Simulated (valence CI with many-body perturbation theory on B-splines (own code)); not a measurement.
Bh⁹²⁺: key properties

Method: relativistic CI+MBPT: five valence electrons over a frozen Dirac-Fock core [Ne], radial functions for each j: 11 s, 11 p, 10 d, 8 f, 5 g, 2 h, with the one-electron correlation potential Σ1 (screened to all orders), the two-electron term Σ2, the three-electron term Σ3, Breit, model QED; selected single and double excitations, second order for the rest, scaled by the run's own slope (own B-spline code, finite nucleus).

No measured spectrum was set against this ion. As an estimate, large intervals hold to a few tenths of a per cent, small ones and those within an open d or f shell to about a per cent. Among the levels kept, up to 3900 cm⁻¹ of a level comes from second order outside the variational space, and about a tenth of that is noise between levels of different J, which matters for small intervals.

Levels are named by their leading jj configuration (3d3/2^4 stands for four electrons in 3d with j = 3/2), which in mixed levels can hold well under half, so a name can repeat and another be missing.

Rates and lifetimes use the calculated energies. Strong lines usually hold to 10 to 20 %, long lifetimes can be off by a factor of two.

Problem. What is the ground level?

Solution. (3s^2 3p1/2^2 3p3/2) J=3/2, composition 50 % 3s²3p³ ²P° + 28 % 3s²3p³ ²D° + 23 % 3s²3p³ ⁴S°, g = 1.308.

Problem. How well does LS coupling describe the low levels?

Solution. Among the lowest 20 levels the leading LS term, summed over configurations, holds 48 % on average. For single configurations the figures are 45 % in LS and 89 % in jj coupling. Terms mix most in the J = 7/2 level at 24114 × 10³ cm⁻¹, where the leading one holds 28 %.

Problem. Among levels below 48455 × 10³ cm⁻¹, which E1 lines absorb most strongly from the ground level?

Solution. to (3s^2 3p1/2 3p3/2 3d3/2) J=3/2 at 0.4505 nm, f = 0.747; to (3s^2 3p1/2 3p3/2 3d3/2) J=5/2 at 0.4561 nm, f = 0.504; to (3s^2 3p1/2 3p3/2 3d3/2) J=1/2 at 0.4519 nm, f = 0.249.

Problem. What is the ionisation energy?

Solution. 14503 eV; NIST lists 14500 ± 400 eV (theoretical).

Problem. Name the longest-lived excited levels whose lifetime is computed, and their main decay.

Solution. (3s^2 3p1/2 3p3/2 3d5/2) J=9/2 at 25052 × 10³ cm⁻¹ lives 144 ps, mostly by E2 to (3s^2 3p1/2^2 3d5/2) J=5/2; (3s^2 3p1/2 3p3/2 3d3/2) J=7/2 at 21472 × 10³ cm⁻¹ lives 69.5 ps, mostly by E2 to (3s^2 3p1/2^2 3d3/2) J=3/2; (3s^2 3p1/2^2 3d3/2) J=3/2 at 3004.0 × 10³ cm⁻¹ lives 32.6 ps, mostly by E1 to (3s^2 3p1/2^2 3p3/2) J=3/2.

Problem. Where does the other parity begin?

Solution. At (3s^2 3p1/2^2 3d3/2) J=3/2, 3004.0 × 10³ cm⁻¹.

Cost: the run behind this took 2.5 min of wall time on one thread of Arm Neoverse V1. The host was shared with other jobs, which can slow a run.
